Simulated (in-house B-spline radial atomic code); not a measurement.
Successive ionisation energies of astatine; each step leads to the configuration of the next row (after the last: [Ne] 3s2 3p3). Dirac energy differences include first-order Breit, QED and recoil terms. NIST's values go from ground level to ground level; the uncertainty of those that are theory runs from under 0.1 % in few-electron ions to several per cent in heavy many-electron ones. Computed with a B-spline radial code for spherical atoms: Dirac-Hartree-Fock, average of the configuration, finite nuclei.

| ion | configuration | ionisation energy (eV) | tabulated value (eV) | computed minus tabulated (eV) | highest orbital | largest mean radius (bohr) |
| --- | --- | --- | --- | --- | --- | --- |
| At50+ | [Ar] 3d10 4s2 4p5 | 2974.4 | 2905 | 69 | 4p3/2 | 0.34537 |
| At51+ | [Ar] 3d10 4s2 4p4 | ? | ? | ? | ? | ? |
| At52+ | [Ar] 3d10 4s2 4p3 | 3111.2 | 3042 | 69 | 4p3/2 | 0.34212 |
| At53+ | [Ar] 3d10 4s2 4p2 | 3180.3 | 3312 | -132 | 4p3/2 | 0.34052 |
| At54+ | [Ar] 3d10 4s2 4p1 | 3249.9 | 3388 | -138 | 4p3/2 | 0.33894 |
| At55+ | [Ar] 3d10 4s2 | 3573.2 | 3573 | 0 | 4s1/2 | 0.32132 |
| At56+ | [Ar] 3d10 4s1 | 3648.7 | 3649 | 0 | 4s1/2 | 0.31988 |
| At57+ | [Ar] 3d10 | 6027.8 | 5976 | 52 | 3d5/2 | 0.16756 |
| At58+ | [Ar] 3d9 | 6183.3 | 6122 | 61 | 3d5/2 | 0.16672 |
| At59+ | [Ar] 3d8 | 6340.3 | 6279 | 61 | 3d5/2 | 0.16588 |
| At60+ | [Ar] 3d7 | 6498.9 | 6445 | 54 | 3d5/2 | 0.16505 |
| At61+ | [Ar] 3d6 | ? | ? | ? | ? | ? |
| At62+ | [Ar] 3d5 | 6820.9 | 6759 | 62 | 3d5/2 | 0.16342 |
| At63+ | [Ar] 3d4 | 6984.3 | 7068 | -84 | 3d5/2 | 0.16261 |
| At64+ | [Ar] 3d3 | ? | ? | ? | ? | ? |
| At65+ | [Ar] 3d2 | 7315.7 | 7410 | -94 | 3d5/2 | 0.16101 |
| At66+ | [Ar] 3d1 | 7483.8 | 7570 | -86 | 3d5/2 | 0.16021 |
| At67+ | [Ne] 3s2 3p6 | 8260.5 | 8030 | 231 | 3p3/2 | 0.15943 |
| At68+ | [Ne] 3s2 3p5 | 8410.8 | 8180 | 231 | 3p3/2 | 0.15867 |
| At69+ | [Ne] 3s2 3p4 | 8562.1 | 8330 | 232 | 3p3/2 | 0.15797 |

Problem. Fill in the row of At51+.

Solution. ionisation energy (eV): 3042.6; tabulated value (eV): 2977; computed minus tabulated (eV): 66; highest orbital: 4p3/2; largest mean radius (bohr): 0.34373.

Problem. Fill in the row of At61+.

Solution. ionisation energy (eV): 6659.1; tabulated value (eV): 6604; computed minus tabulated (eV): 55; highest orbital: 3d5/2; largest mean radius (bohr): 0.16423.

Problem. Fill in the row of At64+.

Solution. ionisation energy (eV): 7149.2; tabulated value (eV): 7230; computed minus tabulated (eV): -81; highest orbital: 3d5/2; largest mean radius (bohr): 0.1618.

Problem. Where is the largest jump?

Solution. From At56+ to At57+, by a factor of 1.65 (3648.7 to 6027.8 eV); the highest orbital goes from 4s1/2 to 3d5/2.

Where a p, d or f electron is removed, the computed value is a mean over both j, so it misses the tabulated one by a part of the spin-orbit splitting; averaging over terms and missing correlation add to the gap, relatively most at low charge.

Timing: 21 timed runs behind this took 0.35 to 1.2 s of wall time each (median 0.53 s), on one thread (processor not recorded).
